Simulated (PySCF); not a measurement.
Compound: C3H7ClSi2.
Cartesian coordinates in Å at the PBE0-D3(BJ)/def2-SVP level; atoms count from 1:
```
atom  x, y, z in Å
Cl1    2.579   -0.859   -0.205
C2     1.107   -0.125    0.369
C3    -0.070   -0.764    0.244
C4    -1.378   -0.195    0.715
Si5   -1.146    1.545    1.487
Si6    1.167    1.584    1.166
H7    -0.086   -1.757   -0.226
H8    -2.091   -0.147   -0.127
H9    -1.842   -0.877    1.449
H10   -1.907    2.586    0.731
H11   -1.586    1.574    2.915
H12    2.015    1.578    2.396
H13    1.704    2.605    0.218
```

Jobs on this species (13 atoms, 70 electrons) with PySCF (density fitting). Hardware of each: Intel Xeon 6975P-C, one thread, on a shared host. The host was shared with other jobs, so the times are rough. Peak memory is the resident size of the whole Python process, interpreter and libraries included.

| level and settings | work | basis functions | SCF cycles | wall time | peak memory |
| --- | --- | --- | --- | --- | --- |
| delta-SCF UKS B3LYP, pcX-2 on the ionised atom, pcseg-1 elsewhere, spin-free X2C | ΔSCF core ionisation, 9 holes | 173 | ? | ? | ? |
| delta-SCF UKS SCAN, pcX-1 on the ionised atom, pcseg-1 elsewhere, spin-free X2C | ΔSCF core ionisation, 9 holes | 153 | ? | ? | ? |
| PBE0-D3(BJ)/def2-SVP, grid level 1 | geometry optimisation from a GFN2-xTB start shaken at random | 131 | 34 | 24 s | 0.52 GiB |
| delta-SCF UKS SCAN, def2-TZVP on the ionised atom, pcseg-1 elsewhere, spin-free X2C | ΔSCF core ionisation, 9 holes | 150 | 139 | 38 s | 0.53 GiB |
| delta-SCF UKS PBE, pcX-2 on the ionised atom, pcseg-1 elsewhere, spin-free X2C | ΔSCF core ionisation, 9 holes | 173 | 135 | 27 s | 0.66 GiB |
| delta-SCF UKS SCAN, pcX-2 on the ionised atom, pcseg-1 elsewhere, spin-free X2C | ΔSCF core ionisation, 9 holes | 173 | 141 | 41 s | 0.63 GiB |
| delta-SCF UKS HF, pcX-2 on the ionised atom, pcseg-1 elsewhere, spin-free X2C | ΔSCF core ionisation, 9 holes | 173 | 134 | 40 s | 0.72 GiB |
| delta-SCF UKS SCAN, pcX-2 on the ionised atom, pcseg-1 elsewhere, non-relativistic | ΔSCF core ionisation, 9 holes | 173 | 141 | 39 s | 0.71 GiB |
| delta-SCF UKS PBE0, pcX-2 on the ionised atom, pcseg-1 elsewhere, spin-free X2C | ΔSCF core ionisation, 9 holes | 173 | 120 | 55 s | 0.75 GiB |

Task: Fill in the missing figures.

Result: 
- delta-SCF UKS B3LYP, pcX-2 on the ionised atom, pcseg-1 elsewhere, spin-free X2C; ΔSCF core ionisation, 9 holes: 56 s, 0.75 GiB, 120 SCF cycles
- delta-SCF UKS SCAN, pcX-1 on the ionised atom, pcseg-1 elsewhere, spin-free X2C; ΔSCF core ionisation, 9 holes: 34 s, 0.59 GiB, 140 SCF cycles

Task: What do all jobs in the table cost together?

Result: About 5.9 min; the longest takes about 16 % of that, and about 2.3 times as long as the shortest.
